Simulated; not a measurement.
Reactions of GaH$_{5}$O$_{2}$Si (`[OH][GaH][O][SiH3]`).

Calculated with an electronic-structure code (gas phase, PBE0-D4/def2-TZVP geometries, no zero-point term in ΔE). CBS: MP2 limit from def2 TZ/QZ plus the TZ coupled-cluster correction, frozen cores. This one scheme is used for every species, atoms too. DFT in def2-TZVPP. Open shells (•) are unrestricted, without spin–orbit coupling. Bonds to Br, Ga, Ge are less sure, by a few kJ/mol each and by 10 to 20 or more in all where they break to atoms, as the def2 sets lack core-valence functions. Scalar relativity is left out up to krypton. One conformer a species, not always the lowest.

```csv
reaction,r2SCAN-D4 (kJ/mol),CCSD(T)/CBS(def2) (kJ/mol)
`[OH][GaH][O][SiH3]` + H• → `[OH][Ga][O][SiH3]`• + H₂,-105,-91
`[OH][GaH][O][SiH3]` + `[SiH3]BS` → `[SiH3]BS[SiH3]` + `[OH][GaH][OH]`,51,52
`[OH][GaH][O][SiH3]` + HBr → `[SiH3][O][GaH][Br]` + H₂O,-68,-71
`[OH][GaH][O][SiH3]` → `[OH][GaH][OH]` + `[SiH2]`,356,338
`[OH][GaH][O][SiH3]` + CH₃OH → `C[O][GaH][OH]` + `O[SiH3]`,20,22
`[OH][GaH][O][SiH3]` + H₂S → `[SiH3][O][GaH][SH]` + H₂O,-31,-33
`[OH][GaH][O][SiH3]` → `[OH][Ga][O][SiH3]`• + H•,345,370
`[OH][GaH][O][SiH3]` + `O[SiH2][GeH3]` → `[SiH3]O[SiH2][GeH3]` + `[OH][GaH][OH]`,-1,-2
`[OH][GaH][O][SiH3]` + HBr → `[OH][GaH][Br]` + `O[SiH3]`,-58,-54
`[OH][GaH][O][SiH3]` + HCl → `[OH][GaH][Cl]` + `O[SiH3]`,-48,-43
```

Largest T1 diagnostic: 0.016, for `[OH][Ga][O][SiH3]`•.

Wall-clock times of runs on species here (2 to 12 atoms): PBE0-D4/def2-TZVPP single point (20 runs), 0.05 to 7 s each on 2 to 4 threads; PBE0-D4/def2-TZVP vibrational analysis (19 runs), 0.15 s to 3.6 min each on 2 to 4 threads, plus one NVIDIA H100 GPU for 2 of the runs. They ran on various AMD EPYC, Arm Neoverse and Intel Xeon processors (where recorded). Some hosts and some GPUs were shared, and the program was a development build.
